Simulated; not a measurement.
Consider the formal exchange of groups at a B–C bond: `C#CBCO` + `C[CH2][ZnH]` → `C#C[BH][ZnH]` + `CCCO`.

Computed with an electronic-structure code on PBE0-D4/def2-TZVP structures; ΔE is electronic, products minus reactants. CCSD(T)/CBS is the MP2 limit (def2-TZVPP, def2-QZVPP) plus CCSD(T) − MP2 in def2-TZVPP, frozen cores. Functionals use def2-TZVPP. B3LYP here is the variant with VWN-RPA as its local correlation; programs differ in this. Scalar relativity is left out up to krypton. Each species was taken in one conformer, which may not be the lowest.

`C#CBCO`:

Cartesian coordinates in Å:
```
C 2.261 -0.418 -0.596
C 1.256 -0.426 0.075
B -0.048 -0.385 0.839
C -1.293 0.299 0.214
O -1.182 0.874 -1.067
H 3.162 -0.426 -1.166
H -0.130 -0.876 1.925
H -2.107 -0.448 0.218
H -1.639 1.061 0.935
H -0.281 0.744 -1.377
```

`C[CH2][ZnH]`:

Cartesian coordinates in Å:
```
C 0.315 0.055 -1.094
C -0.060 0.555 0.302
Zn -0.497 -0.835 1.605
H 1.192 -0.597 -1.073
H 0.548 0.881 -1.774
H -0.495 -0.517 -1.555
H -0.917 1.235 0.238
H 0.758 1.156 0.716
H -0.843 -1.935 2.635
```

`C#C[BH][ZnH]`:

Cartesian coordinates in Å:
```
C -0.373 1.301 -1.631
C 0.062 0.408 -0.932
B 0.558 -0.668 -0.022
Zn -0.164 -0.798 1.924
H -0.747 2.080 -2.254
H 1.371 -1.428 -0.466
H -0.706 -0.894 3.380
```

`CCCO`:

Z-matrix (Å, degrees):
```
C
C 1 1.519
H 1 1.094 2 111.3
H 1 1.092 2 111.4 3 120.2
H 1 1.093 2 111.1 3 -119.8
C 2 1.516 1 112.3 3 59.4
H 2 1.097 1 109.7 3 -61.9
H 2 1.094 1 110.5 3 -179.1
O 6 1.412 2 113.3 1 177.5
H 6 1.101 2 109.8 1 -57.8
H 6 1.094 2 109.9 1 59.5
H 9 0.961 6 108.2 2 59.3
```

Q: Is it downhill or uphill in electronic energy at CCSD(T)/CBS, and by how much? (Best estimate.)

A: Computed: Uphill: ΔE = +20.0 kJ/mol.

Q: What do these levels give: BLYP-D4, PBE0-D4, r2SCANh-D4, PBE, B3LYP, CCSD/def2-SVP? (An estimate is asked.)

A: The calculation gave: BLYP-D4 22.3, PBE0-D4 19.0, r2SCANh-D4 20.9, PBE 21.0, B3LYP 18.8, CCSD/def2-SVP 7.1 kJ/mol.

Q: What do rigid-rotor, harmonic-oscillator terms from PBE0-D4/def2-TZVP frequencies (298.15 K, 1 bar) make of the CCSD(T)/CBS value? (Best estimate.)

A: The calculation gave: ΔZPE = +6.2 kJ/mol, ΔH = +25.5 kJ/mol, ΔS = -5 J/(mol·K), ΔG = +27.1 kJ/mol.

Largest T1 diagnostic among the species: 0.016.

Leaving LDA and LC-ωPBE aside and taking each functional with its dispersion term where it has one, the values, not all of them listed here, spread over 5.7 kJ/mol, from BHLYP-D4 to BLYP-D4. LDA lies +6.0 kJ/mol from PBE without D4. In def2-TZVPP, CCSD(T) changes the Hartree–Fock value by +11.4 kJ/mol (the triples alone add +1.2 kJ/mol) and MP2 changes it by +19.1 kJ/mol.

Wall times of runs on species here (7 to 12 atoms): BLYP-D4/def2-TZVPP single point (4 runs), 1.6 to 3.1 s each on 2 to 4 threads; PBE0-D4/def2-TZVPP single point (4 runs), 2 to 3.7 s each on 2 to 4 threads; r2SCANh-D4/def2-TZVPP single point (4 runs), 3.6 to 6.5 s each on 2 to 4 threads; CCSD(T)/def2-SVP single point (2 runs), 4 to 6 s each on 2 threads; PBE0-D4/def2-TZVP relaxation (4 runs), 11 to 42 s each on 2 to 4 threads; PBE0-D4/def2-TZVP vibrational analysis (4 runs), 71 s to 3 min each on 2 to 4 threads. They ran on Arm Neoverse V1 or Arm Neoverse V2 (where recorded). Some hosts were shared, so the times are rough. The program was a development build.
